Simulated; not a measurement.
`C#CC[SiH3]` + H₂Se → `C#CC[SeH]` + SiH₄ at 400 K and 1 bar (substitution at a C–Si bond).

Program: an electronic-structure code. Geometries: PBE0-D4/def2-TZVP. ΔE: electronic, gas phase. CCSD(T)/CBS is the MP2 limit (def2-TZVPP, def2-QZVPP) plus CCSD(T) − MP2 in def2-TZVPP, frozen cores. This one scheme is used for every species. For Se outer-core shells are correlated without core-valence functions, which leaves a few kJ/mol of doubt a bond. Scalar relativity is left out up to krypton. One conformer a species, not always the lowest.

```tsv
species	CCSD(T)/CBS energy (Eh)	H − E (kJ/mol)	S (J/(mol·K))
`C#CC[SiH3]`	-406.77430	215.2	341.9
H₂Se	-2401.89790	49.4	229.5
`C#CC[SeH]`	-2517.19031	168.9	340.6
SiH₄	-291.46306	96.9	218.6
```

H − E and S are ideal-gas, rigid-rotor, harmonic terms from PBE0-D4/def2-TZVP, for one conformer and one mirror image of each species. 1 Eh = 2625.50 kJ/mol, R = 8.31446 J/(mol·K).

Q: By hand: ΔE, ΔH, ΔS and ΔG.

A: ΔE = (-2517.19031) + (-291.46306) − (-406.77430) − (-2401.89790) = 0.01883 Eh = 49.4 kJ/mol. Δ(H − E) = 168.9 + 96.9 − 215.2 − 49.4 = 1.2, so ΔH = 50.6 kJ/mol. ΔS = 340.6 + 218.6 − 341.9 − 229.5 = -12.2 J/(mol·K). ΔG = 50.6 − 400 × (-12.2)/1000 = 55.5 kJ/mol.

Q: By hand: the equilibrium constant, and the temperature at which ΔG would vanish if ΔH and ΔS stayed fixed.

A: log₁₀ K = −ΔG/(RT ln 10) = -7.2. ΔH and −TΔS have one sign here, so there is no such temperature.

The number of gas molecules stays the same, so ΔS is small and ΔH decides. A doubt of 5 kJ/mol in ΔE shifts log₁₀ K by 0.7 here. Other conformers and mirror images would add mixing entropy, several J/(mol·K) or more a flexible species. These are equilibria of isolated gas molecules and say nothing of rates. Largest T1 diagnostic: 0.012 (customary marks: 0.02 for closed shells, 0.045 for open ones).

ΔS is within the doubt of such terms, so its sign, and with it that verdict, could turn.

Wall times of runs on species here (3 to 10 atoms): PBE0-D4/def2-TZVPP single point (4 runs), 0.45 to 3.7 s each; CCSD(T)/def2-QZVPP single point (2 runs), 7.5 to 12 s each; PBE0-D4/def2-TZVP relaxation (4 runs), 2 to 28 s each; MP2/def2-QZVPP single point (2 runs), 16 to 25 s each; CCSD(T)/def2-TZVPP single point (4 runs), 1 s to 1.9 min each; PBE0-D4/def2-TZVP vibrational analysis (4 runs), 4.5 s to 2.4 min each. They ran on 2 threads of various AMD EPYC and Arm Neoverse processors (where recorded). Some hosts were shared, so the times are rough. The program was a development build.
